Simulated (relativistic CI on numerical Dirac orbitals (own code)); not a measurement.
## Calculated levels, Lr77+

Computed by Dirac-Coulomb-Breit CI, separate exchange-only KLI orbitals for each configuration, a model potential for QED, unscaled Slater integrals (own radial code, finite nucleus).

Configuration list (outside the closed core [Ne]): 3s2 3p6 3d8, 3s2 3p5 3d9, 3s2 3p4 3d10, 3s 3p6 3d9, 3p6 3d10, 3s 3p5 3d10, 3s2 3p6 3d7 4s, 3s2 3p6 3d7 4p, 3s2 3p4 3d9 4s, 3s2 3p6 3d7 4d, 3s2 3p5 3d8 4s, 3s2 3p6 3d7 4f, 3s2 3p4 3d9 4p, 3s2 3p6 3d6 4s2, 3s2 3p4 3d9 4d, 3s2 3p5 3d8 4p. Levels of other configurations are missing.

```
No.  Configuration  Term  J   E (eV)    %  Next component (%)  Landé g
 41     3d7(2D) 4p   3F°  3  3754.91   27              23 3D°    1.097
 42     3d7(4F) 4s    5F  4  3871.54   72               11 1G    1.254
 43     3d7(4F) 4s    3F  3  3875.43   45               33 5F    1.051
 44     3d7(4F) 4s    5F  5  3879.50   41               27 3H    1.191
 45     3d7(4F) 4s    3F  4  3883.66   40               37 3H    1.016
 46     3d7(4P) 4s    5P  2  3889.63   34               22 3D    1.282
 47     3d7(2D) 4s    3D  1  3889.75   27               26 3P    1.113
 48     3d7(4P) 4s    5P  3  3891.44   52               25 3D    1.441
 49     3d7(2H) 4s    3H  6  3891.62  100                        1.142
 50     3d7(2P) 4s    3P  1  3894.84   48               22 5P    1.480
 51     3d7(2H) 4s    1H  5  3895.24   60               40 3H    0.990
 52     3d7(2P) 4s    3P  0  3897.17  100                             
 53     3d7(4P) 4s    3P  2  3897.28   44               18 1D    1.235
 54     3d7(2F) 4s    3F  4  3906.80   65               17 3G    1.153
 55     3d7(2F) 4s    3F  3  3908.16   48               28 3G    0.960
 56     3d7(2F) 4s    1F  3  3913.03   41               30 3D    1.144
 57     3d7(2F) 4s    3F  2  3913.76   57               19 1D    0.862
 58    3s 3p5 3d10   3P°  2  3937.36  100                        1.471
 59     3d7(2D) 4s    3D  1  3942.73   89                5 1P    0.514
 60     3d7(2D) 4s    3D  2  3944.20   53               36 1D    1.099
 61    3s 3p5 3d10   1P°  1  3993.34   64              36 3P°    1.154
 62     3d7(4F) 4p   5F°  3  4044.84   30              24 5D°    1.209
 63     3d7(4F) 4p   5G°  4  4044.90   35              23 3G°    1.079
 64     3d7(2H) 4p   3I°  5  4052.70   28              26 3G°    1.055
 65     3d7(4F) 4p   5D°  4  4054.96   24              24 3F°    1.145
 66     3d7(2D) 4p   3F°  2  4061.25   30              19 5G°    0.980
 67     3d7(2D) 4p   3D°  1  4061.33   38              28 5D°    0.978
 68     3d7(4P) 4p   5P°  2  4062.73   20              19 3D°    1.420
 69     3d7(2P) 4p   3P°  0  4063.87   43              40 5D°         
 70     3d7(2H) 4p   3I°  6  4064.03   39              33 1I°    1.030
 71     3d7(2H) 4p   3G°  5  4067.77   60              20 3H°    1.105
 72     3d7(4P) 4p   3D°  3  4068.88   32              19 3F°    1.231
 73     3d7(2P) 4p   3D°  1  4069.86   35              18 5P°    1.280
 74     3d7(2F) 4p   3G°  4  4078.75   30              28 1G°    0.998
 75     3d7(2F) 4p   3F°  3  4080.01   33              27 3G°    1.025
 76     3d7(2F) 4p   3G°  3  4085.93   30              28 1F°    1.021
 77     3d7(2F) 4p   3F°  2  4087.08   26              24 3D°    1.084
 78     3d7(2D) 4p   3F°  2  4113.82   67              20 1D°    0.771
 79     3d7(2D) 4p   3D°  1  4119.47   46              31 1P°    0.852
 80     3d7(4F) 4s    5F  3  4207.09   48               25 3D    1.216
 81     3d7(4F) 4s    5F  2  4208.19   54               14 3F    0.991
 82     3d7(4F) 4s    3F  2  4215.86   37               32 5P    1.251
 83     3d7(2P) 4s    3P  1  4216.01   40               32 5F    1.162
 84     3d7(2G) 4s    3G  5  4218.90   38               30 3H    1.089
 85     3d7(2H) 4s    3H  4  4219.31   46               34 3G    0.938
```

Energies count from the lowest computed level; ° marks odd parity. Percentages are summed over parent terms; the parents shown are those of the largest component, closed shells are left out there.

The mean weight of the leading LS term, summed over parents, in these 45 levels is 47 %, and that of the leading jj configuration (from the same eigenvectors) 100 %, so jj coupling describes them better and the LS labels are nominal.

At this charge energies of transitions that change n are usually good to better than 1 %, and those within a shell (Δn = 0) to a few per cent.

LS names give the leading component of a level, which can be under half, so a name can repeat, a term be missing and a line seem to break the LS rules.

The calculation behind this needed 1 s on one thread (processor not recorded).
